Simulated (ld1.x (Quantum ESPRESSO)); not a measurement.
# Logarithmic derivatives: uranium, TM

U, norm-conserving Troullier–Martins (Kleinman–Bylander form), made with ld1.x (Quantum ESPRESSO) 7.5 (LDA (PZ), scalar-relativistic). Core [Rn], reference 5f3 6d0 7s0 7p0 (charge +3). Waves: 7s (bound, empty): rc 2.65 bohr; 7p (bound, empty): rc 3.55 bohr; 5f (bound): rc 1.40 bohr; 6d (bound, empty): rc 3.65 bohr. Local part: the d channel. Core correction: a·sin(br)/r model core inside 1.05 bohr.

The phase is arctan(r·u′/u) with u = r·R(r), unwrapped; energies in Ry, scanned from -4 to 5 Ry. A pole is an energy at which the radial function vanishes at the test radius. The pseudo phase is shifted by a multiple of π to meet the all-electron one at the reference energy, and phase errors are pseudo minus all-electron; the curves can meet again beyond the range given. Levels narrower than the energy grid can be missing from the lists of poles.

| channel | radius (bohr) | reference energy (Ry) | poles, all-electron | poles, pseudo | unbroken range about the reference energy with phases within 0.05 rad | phase error 1 Ry above the reference energy (rad) |
| --- | --- | --- | --- | --- | --- | --- |
| s | 3.94 | -1.61 | -0.98, 3.25 | -2.06, -0.94, 2.74 | -1.8 to 0.2 | +0.015 |
| p | 3.94 | -1.16 | -3.34, 0.06, 4.65 | -1.05, 0.26, 3.79 | -3.2 to -1.1 | -3.106 |
| d | 3.94 | -1.65 | -1.45, 1.73 | -1.45, 1.55 | below -0.3 | -0.009 |
| f | 3.94 | -1.91 | -1.89, 0.57, 4.24 | -1.89, 0.73 | below -0.7 | +0.016 |

Note: ghost states, extra bound levels that the all-electron valence spectrum of the same l lacks: s at -28.2 eV, p at -14.3 eV. A true bound ghost makes a file unfit for plane-wave use.

Phases in the d channel:

```tsv
E (Ry)	all-electron	pseudo
-4.00	1.412	1.412
-3.76	1.404	1.404
-3.52	1.394	1.394
-3.28	1.381	1.381
-3.04	1.366	1.366
-2.80	1.345	1.345
-2.56	1.314	1.314
-2.32	1.263	1.263
-2.08	1.148	1.147
-1.84	0.536	0.534
-1.60	-1.371	-1.371
-1.36	-1.628	-1.629
-1.12	-1.727	-1.729
-0.88	-1.808	-1.812
-0.64	-1.908	-1.917
-0.40	-2.081	-2.108
-0.16	-2.507	-2.613
0.08	-3.529	-3.707
0.32	-4.194	-4.270
0.56	-4.431	-4.472
0.80	-4.543	-4.571
1.04	-4.608	-4.631
1.28	-4.653	-4.674
1.52	-4.687	-4.708
1.76	-4.716	-4.738
2.00	-4.741	-4.767
2.24	-4.766	-4.798
2.48	-4.793	-4.835
2.72	-4.823	-4.884
2.96	-4.861	-4.963
3.20	-4.917	-5.124
3.44	-5.009	-5.623
3.68	-5.208	-6.921
3.92	-5.840	-7.452
4.16	-7.027	-7.618
4.40	-7.459	-7.697
4.64	-7.611	-7.743
4.88	-7.686	-7.775
```

The phases are scanned on a grid, which can step over a narrow ghost, so a range of agreement may be shorter than given.

The calculation behind this took 6.6 s of wall time on one thread (processor not recorded).
